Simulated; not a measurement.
A set of 12 reactions (group exchange), with CCSD(T)/CBS values in kJ/mol:

```json
{"reaction": "`CB(O)F` + `BCl` → `CB(F)BCl` + H₂O", "ΔE": "170.5"}
{"reaction": "`[CH3][Al]([NH2])[AlH2]` + `N=CO` → `[CH3][Al]([NH2])[OH]` + `N=[CH][AlH2]`", "ΔE": "-129.8"}
{"reaction": "`C=C([SiH3])[O][AlH][F]` + `[SiH3]S` → `[SiH3][SiH2]S` + `C=C[O][AlH][F]`", "ΔE": "-9.8"}
{"reaction": "`[GeH3][SiH2][GeH3]` + `C[NH][GeH2][SiH3]` → `[SiH3][GeH2][GeH2][SiH2][GeH3]` + CH₃NH₂", "ΔE": "-53.7"}
{"reaction": "`CB(O)F` + SiH₄ → `CB(O)[SiH3]` + H–F", "ΔE": "174.2"}
{"reaction": "`[AlH2][NH]C#C[SiH3]` + `CSC=N` → `N=CS[CH2][AlH2]` + `NC#C[SiH3]`", "ΔE": "107.4"}
{"reaction": "`C[Se][BH][AlH2]` + `C[O][SnH3]` → `C[O][SnH2][Se]C` + `[BH2][AlH2]`", "ΔE": "25.6"}
{"reaction": "`[F][SnH]([SiH3])[Cl]` + `C/N=C/NC` → `C[NH][SnH]([F])[Cl]` + `C/N=C\\[SiH3]`", "ΔE": "52.2"}
{"reaction": "`C[S][Al]([F])[Cl]` + `F/C=C/C(F)=C\\F` → `C[S][AlH][Cl]` + `F/C=C(/F)C=C(F)F`", "ΔE": "254.6"}
{"reaction": "`CCB(C)F` + `C=CC(=N)F` → `C=CB(F)CC` + `CC(=N)F`", "ΔE": "9.3"}
{"reaction": "`O=C[Te][SiH2][AlH2]` + `CC(C)C` → `CC(C)[CH2][AlH2]` + `O=C[Te][SiH3]`", "ΔE": "47.6"}
{"reaction": "`COC(=S)[TeH]` + `FC1CO1` → `FC1([TeH])CO1` + `COC=S`", "ΔE": "23.3"}
```

Isolated molecules relaxed with PBE0-D4/def2-TZVP; ΔE leaves out vibrations. CCSD(T)/CBS is the MP2 limit (def2-TZVPP, def2-QZVPP) plus CCSD(T) − MP2 in def2-TZVPP, frozen cores. This one scheme is used for every species. Double bonds are as drawn, so ΔE can hold a change between cis and trans. Functionals use def2-TZVPP. B3LYP here is the variant with VWN-RPA as its local correlation; programs differ in this. def2 core potentials past Kr. For Ge, Se, Sn, Te outer-core shells are correlated without core-valence functions, which leaves a few kJ/mol of doubt a bond. Scalar relativity is left out up to krypton. One conformer a species, not always the lowest. Close contacts that the SMILES don't draw, and that count in the energies: Al···S 2.51 Å in `N=CS[CH2][AlH2]`; Al···Te 2.86 Å in `O=C[Te][SiH2][AlH2]`.

(1) Give the mean, mean absolute and largest difference (level minus CCSD(T)/CBS, kJ/mol) for: PBE-D4, r2SCAN-D4, B3LYP-D4, ωB97X-V, PBE, PBE0, MP2/def2-TZVPP, CCSD(T)/def2-TZVPP, HF/def2-QZVPP, MP2/def2-QZVPP, SCS-MP2/def2-QZVPP, HF/CBS(def2), MP2/CBS(def2), CCSD/CBS(def2). (An estimate is asked.)

The largest T1 diagnostic in the set is 0.017, for `COC=S` (customary mark 0.02).

CCSD(T)/CBS is a level of theory with its own doubt, and the functionals carry their triple-zeta basis error, so these figures describe this set and don't rank the functionals.

## Answers

(1) The calculation gave: 
```json
{"level": "PBE-D4", "mean": "2.4", "mean absolute": "14.7", "largest": "37.9"}
{"level": "r2SCAN-D4", "mean": "4.3", "mean absolute": "9.1", "largest": "20.1"}
{"level": "B3LYP-D4", "mean": "2.3", "mean absolute": "5.6", "largest": "17.1"}
{"level": "ωB97X-V", "mean": "0.9", "mean absolute": "7.0", "largest": "-19.8"}
{"level": "PBE", "mean": "3.5", "mean absolute": "14.1", "largest": "38.7"}
{"level": "PBE0", "mean": "3.5", "mean absolute": "10.7", "largest": "32.5"}
{"level": "MP2/def2-TZVPP", "mean": "2.6", "mean absolute": "4.5", "largest": "9.3"}
{"level": "CCSD(T)/def2-TZVPP", "mean": "1.5", "mean absolute": "3.9", "largest": "10.5"}
{"level": "HF/def2-QZVPP", "mean": "4.4", "mean absolute": "15.9", "largest": "39.4"}
{"level": "MP2/def2-QZVPP", "mean": "1.7", "mean absolute": "4.3", "largest": "-10.0"}
{"level": "SCS-MP2/def2-QZVPP", "mean": "1.4", "mean absolute": "5.4", "largest": "-9.8"}
{"level": "HF/CBS(def2)", "mean": "4.3", "mean absolute": "15.9", "largest": "39.4"}
{"level": "MP2/CBS(def2)", "mean": "1.1", "mean absolute": "4.5", "largest": "-11.7"}
{"level": "CCSD/CBS(def2)", "mean": "-0.2", "mean absolute": "2.7", "largest": "-4.8"}
```

Wall-clock times of runs on species here (2 to 17 atoms): PBE-D4/def2-TZVPP single point (47 runs), 0.2 to 8.5 s each on 2 to 8 threads, plus one NVIDIA H100 GPU for 2 of the runs; B3LYP-D4/def2-TZVPP single point (47 runs), 0.25 to 15 s each on 2 to 8 threads, plus one NVIDIA H100 GPU for 2 of the runs; wB97X-V/def2-TZVPP single point (47 runs), 0.4 to 28 s each on 2 to 8 threads, plus one NVIDIA H100 GPU for 2 of the runs; CCSD(T)/def2-QZVPP single point (6 runs), 0.75 s to 9.2 min each on 2 threads; PBE0-D4/def2-TZVP relaxation (47 runs), 0.76 s to 5.4 min each on 2 to 8 threads, plus one NVIDIA H100 GPU for 2 of the runs; PBE0-D4/def2-TZVP vibrational analysis (38 runs), 0.8 s to 8.3 min each on 2 to 8 threads. They ran on various AMD EPYC, Arm Neoverse and Intel Xeon processors (where recorded). Some hosts and some GPUs were shared, so the times are rough. The program was a development build.
